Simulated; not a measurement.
Ge2C3. Total charge 0; singlet. Geometry PBE-D4/def2-SVP, basis def2-TZVP.

Cartesian coordinates in Å:
```
Ge -1.463 -0.568 0.523
Ge 1.103 0.582 1.087
C -0.350 0.932 -0.309
C 0.445 -0.935 -0.115
C 0.265 -0.010 -1.185
```

| run | HOMO (eV) | LUMO (eV) |
| --- | --- | --- |
| A | -5.99 | -3.55 |
| B | -5.69 | -3.82 |
| C | -6.28 | -3.15 |
| D | -5.45 | -3.83 |
| E | -5.25 | -3.69 |

Another isomer (singlet) lies 1.99 eV lower at PBE0-D4/def2-TZVP; other spin states weren't run for this one.

Question: The runs used BLYP, PBE, PBE0, r2SCAN, r2SCANh. Estimate which is which.

Answer: A r2SCANh (10 % exact exchange); B r2SCAN (0 % exact exchange); C PBE0 (25 % exact exchange); D PBE (0 % exact exchange); E BLYP (0 % exact exchange). Exact exchange lowers occupied and raises empty levels; among semilocal functionals meta-GGAs tend to open the gap a little, and such runs are hard to tell apart. The gap grows from 1.57 eV (BLYP) to 3.13 eV (PBE0). The restricted singlet is unstable towards broken spin symmetry in Hartree–Fock (as tested in another run); at r2SCANh-D4/def2-TZVP, r2SCAN-D4/def2-TZVP, PBE0-D4/def2-TZVP, PBE-D4/def2-TZVP and others this wasn't settled.

Run times: 5 timed runs behind this (inputs of 5 atoms) took 1.6 to 4.3 s of wall time each (median 3.3 s), on 4 threads of Arm Neoverse V2. For example: PBE-D4/def2-TZVP single point, 1.9 s; r2SCANh-D4/def2-TZVP single point, 4.3 s. Each time covers all that its run computed. The hosts were shared, and the program was a development build.
